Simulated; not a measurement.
Gas-phase electronic energies from the program, PBE0-D4/def2-TZVP geometries. CCSD(T)/CBS adds triple-zeta CCSD(T) − MP2 to the extrapolated MP2 energy (def2 sets, frozen cores). Functionals use def2-TZVPP. For Ge outer-core shells are correlated without core-valence functions, which leaves a few kJ/mol of doubt a bond. Scalar relativity is left out up to krypton. One conformer a species, not always the lowest.

Reaction (cleavage of the Si–Si bond): `O=C1C[SiH]1[SiH3]` + `N=[C]1[CH2][GeH2]1` → `[SiH3]/N=[C]1/[CH2][GeH2]1` + `O=C1C[SiH2]1`

Is it downhill or uphill in electronic energy at CCSD(T)/CBS, and by how much? (Estimate.)

The calculation gave: Downhill: ΔE = -38.0 kJ/mol.

What do these levels give: r2SCAN, MP2/def2-TZVPP, SCS-MP2/def2-TZVPP, MP2/def2-QZVPP, MP2/CBS(def2), CCSD/CBS(def2)? (Best estimate.)

The program gave: r2SCAN -34.8, MP2/def2-TZVPP -47.2, SCS-MP2/def2-TZVPP -47.2, MP2/def2-QZVPP -48.6, MP2/CBS(def2) -48.7, CCSD/CBS(def2) -38.3 kJ/mol.

Largest T1 diagnostic among the species: 0.017.

Wall-clock times of runs on species here: PBE0-D4/def2-TZVP vibrational analysis (3 runs), 1.7 to 2.8 min each. They ran on 2 to 4 threads of AMD EPYC 7B13 or Arm Neoverse V1 (where recorded). Some shared hosts; development build.
